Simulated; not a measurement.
Problem. The mean radii <r> (bohr) of the occupied orbitals of an atom or ion are listed with their occupations. All-electron calculation, scalar-relativistic Kohn-Sham, PBE, spin-polarised, spherical densities, finite nucleus; Fermi nuclear charge, rms radius of each element as measured or else 0.836 A^(1/3) + 0.57 fm. Program: a radial shooting solver on a logarithmic mesh with Libxc functionals.

orbital  occ.      <r>
1s          2  0.01195

Name the element and its charge. Open shells, if any, are filled with parallel spins first.

Solution. Z = 100, fermium, charge +98: Fm98+ in [He]. The 1s radius gives Z: for a bare nucleus <r> = (2 gamma + 1)/(2Z) with gamma = sqrt(1 - (Z/c)^2), 0.01184 bohr for Z = 100, and screening makes it slightly larger (0.01195 here). The occupations add up to 2, and the charge is Z minus that.

Run time: the run behind this took 0.04 s on one thread (processor not recorded).
